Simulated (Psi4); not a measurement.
Psi4 was given this input:
```
memory 2 GB

molecule mol {
0 3
  Si    0.069571   -0.443741    0.003927
  O    -0.170581    1.088008   -0.009628
  H    -0.994434   -1.432479   -0.000590
  H     1.385088   -1.059205    0.022639
}

set basis 6-31g*
set reference uhf

energy('scf')
print_variables()
```

**Question.** Give the nuclear repulsion energy of this geometry, which doesn't depend on the method or basis.

**Answer.** 51.8382 Eh

**Question.** Estimate the total energy that HF/6-31G* returns for this input.

**Answer.** -364.8243 Eh

The total energy belongs to the triplet state on which the UHF run converged, which isn't shown to be the lowest.
